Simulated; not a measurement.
Program: an electronic-structure code. Geometries: PBE0-D4/def2-TZVP. ΔE: electronic, gas phase. CCSD(T)/CBS is the MP2 limit (def2-TZVPP, def2-QZVPP) plus CCSD(T) − MP2 in def2-TZVPP, frozen cores. This one scheme is used for every species. DFT in def2-TZVPP. HSE06 is defined as in plane-wave codes. For Br outer-core shells are correlated without core-valence functions, which leaves a few kJ/mol of doubt a bond. Scalar relativity is left out up to krypton. Each species was taken in one conformer, which may not be the lowest.

`[AlH2][CH2][SiH3]` + `C[Si](O)(O)Br` → `C[Si](O)(Br)O[SiH3]` + `[CH3][AlH2]`  (ligand exchange at the Si–C bond)

Is it downhill or uphill in electronic energy at CCSD(T)/CBS, and by how much? (Best estimate.)

The calculation gave: Downhill: ΔE = -0.98 eV.

What do these levels give: PBE-D4, BLYP-D4, r2SCANh-D4, HSE06-D4, ωB97X-V, B2PLYP, PBE-QIDH, PBE0, r2SCAN0, BHLYP, CCSD(T)/def2-TZVPP, MP2/CBS(def2)? (Best estimate.)

The program gave: PBE-D4 -0.83, BLYP-D4 -0.99, r2SCANh-D4 -0.95, HSE06-D4 -0.87, ωB97X-V -0.97, B2PLYP -1.01, PBE-QIDH -0.93, PBE0 -0.86, r2SCAN0 -0.95, BHLYP -1.07, CCSD(T)/def2-TZVPP -0.97, MP2/CBS(def2) -0.99 eV.

Largest T1 diagnostic among the species: 0.010.

From BLYP to BHLYP (50 % exact exchange), in def2-TZVPP and without D4, ΔE moves by −0.11 eV. Leaving LDA and LC-ωPBE aside and taking each functional with its dispersion term where it has one, the values, not all of them listed here, spread over 0.28 eV, from BHLYP-D4 to revPBE-D4. In def2-TZVPP, CCSD(T) changes the Hartree–Fock value by +0.20 eV (the triples alone add +0.03 eV) and MP2 changes it by +0.19 eV.

Wall times of runs on species here (7 atoms): HSE06-D4/def2-TZVPP single point, 1.6 s; CCSD(T)/def2-QZVPP single point, 6.2 min. They ran on 2 threads (processor not recorded). The program was a development build.
